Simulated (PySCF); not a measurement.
OSi, triplet, geometry from GFN2-xTB (the spin is typed, not shown lowest); MP2/STO-3G in PySCF.

A correct input:

The PySCF input:
```python
from pyscf import gto, scf, mp

mol = gto.Mole()
mol.atom = '''
    Si   -0.00000000   -0.00000000   -0.55809941
    O     0.00000000    0.00000000    0.97667397
'''
mol.basis = 'sto-3g'
mol.spin = 2
mol.verbose = 4
mol.build()

mf = scf.UHF(mol)
mf.kernel()

pt = mp.MP2(mf)
pt.kernel()
print('E(MP2) = %.10f' % pt.e_tot)
mf.analyze()
```

It converges to -359.32158 Eh.

Edit:
```diff
 mol.spin = 2
+mol.max_memory = 4
 mol.build()
```

Task: What happens when this is run?

Result: max_memory was typed in GB, but PySCF reads MB. The program accepts it and gives the same energy as the correct input, -359.32158 Eh, so here the slip does no harm.

Edit:
```diff
 mf = scf.UHF(mol)
-mf.kernel()
+mf.kernel
+print('E =', mf.e_tot)
 print('E(MP2) = %.10f' % pt.e_tot)
-mf.analyze()
```

Task: Predict the outcome of the edited job.

Result: mf.kernel was named but not called. The script prints E = 0, as no SCF has run by then; the correlated step runs the SCF itself and ends at -359.32158 Eh, so the printed SCF energy alone is wrong.

Edit:
```diff
 mf = scf.UHF(mol)
+mf.max_cycle = 2
 mf.kernel()
```

Task: Predict the outcome of the edited job.

Result: The correlated step ran on an unconverged SCF. The run doesn't converge: `SCF not converged.`.

Edit:
```diff
 mf = scf.UHF(mol)
-mf.kernel()
```

Task: What happens when this is run?

Result: The SCF wasn't run ahead of the correlated step. The program accepts it and gives the same energy as the correct input, -359.32158 Eh, so here the slip does no harm.
